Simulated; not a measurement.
Species: At II. Configuration: [Hg] 6p4 (the NIST ground configuration).

Calculated with a radial shooting solver on a logarithmic mesh with Libxc functionals: scalar-relativistic Kohn-Sham, r2SCAN, spin-unpolarised, spherical densities, finite nucleus; meta-GGA in the generalised Kohn-Sham scheme; Fermi nuclear charge, rms radius 5.5391 fm.

Energy parts (Ry):
| part | energy |
|---|---|
| total | -45724.5330 |
| kinetic | 52204.6669 |
| electron-nucleus | -114487.2581 |
| Hartree | 17380.8389 |
| exchange-correlation | -822.7806 |

Orbitals (lengths in bohr, moments of r in powers of bohr; r(max) is where P^2 peaks):
orbital,occ.,eigenvalue (Ry),r(max),<1/r>
1s,2,-7054.482,0.009301,107.2
2s,2,-1281.860,0.05431,25.23
2p,6,-1090.452,0.04555,21.86
3s,2,-314.2098,0.1531,9.353
3p,6,-259.6839,0.1540,8.381
3d,10,-206.4161,0.1258,7.832
4s,2,-75.07709,0.3434,4.038
4p,6,-57.14760,0.3633,3.615
4d,10,-37.05657,0.3683,3.256
4f,14,-15.11800,0.3284,2.881
5s,2,-14.61674,0.7372,1.733
5p,6,-9.45466,0.8197,1.495
5d,10,-3.64802,0.9633,1.172
6s,2,-2.09266,1.712,0.6679
6p,4,-1.08191,2.120,0.5145

The highest occupied level is 6p at -14.720 eV. For comparison, the ionisation energy in NIST's Atomic Spectra Database is 17.88 eV (semi-empirical). In exact Kohn-Sham theory the highest level is minus the ionisation energy, but local and semilocal functionals leave it too shallow, through self-interaction and a potential that decays too fast; potentials with the right tail come closer.

Beside tabulated values, note that spin-unpolarised runs miss the spin-polarisation part of the exchange energy of open shells, and scalar-relativistic runs lack spin-orbit coupling.

The run behind this took 0.19 s of wall time on one thread (processor not recorded).
